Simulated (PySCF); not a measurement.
The vertical singlet excitations below were computed for one of the candidates. Level of theory: TDDFT CAM-B3LYP/def2-SVPD, vertical, gas phase, core orbitals frozen in the response (PySCF). Geometries: GFN2-xTB, one conformer each.

```csv
state,E (eV),f
S1,4.90,0.788
S2,5.16,0.0000
S3,6.07,0.0010
S4,6.24,0.0009
S5,6.32,0.067
S6,6.83,0.0007
S7,7.07,0.0017
S8,7.38,0.216
```

Triplets computed (Tamm–Dancoff): 2.63, 4.50, 4.88 eV.

Question: Which candidate is it? All have the formula C6H3F3.
A. `C#C/C=C/C(F)=C(F)F`
B. `C=C=CC#CC(F)(F)F`
C. `FC1=CC=CC(F)=C1F`

Answer: A. Its S1, at 4.90 eV, is the lowest among the candidates; the nearest of the others has S1 at 5.48 eV. S1 is HOMO→LUMO (94%). Löwdin shares by element: HOMO carbon 60% or more (atoms not listed hold the other 40%); LUMO carbon 67% or more (atoms not listed hold the other 33%). At the same level the other candidates give, for their lowest levels:
- `Fc1cccc(F)c1F`: 5.51 eV (f 0.000); 6.26 eV (f 0.000); 6.63 eV (f 0.006); 6.78 eV (f 0.000); 7.16 eV (f 0.577); T1 4.13 eV; HOMO -9.05, LUMO 0.31 eV
- `C=C=CC#CC(F)(F)F`: 5.48 eV (f 0.000); 5.62 eV (f 0.001); 5.69 eV (f 0.341); 5.83 eV (f 0.000); 6.33 eV (f 0.000); T1 3.66 eV; HOMO -9.02, LUMO -0.46 eV

Shape of the structure used: `[CH:1]#[C:2]/[CH:3]=[CH:4]/[C:5]([F:6])=[C:7]([F:8])[F:9]`: C3–C4–C5–F6 0°.

Run times: 3 timed runs behind this (TDDFT CAM-B3LYP/def2-SVPD; inputs of 12 atoms) took 41 to 45 s of wall time each, on one thread (processor not recorded).
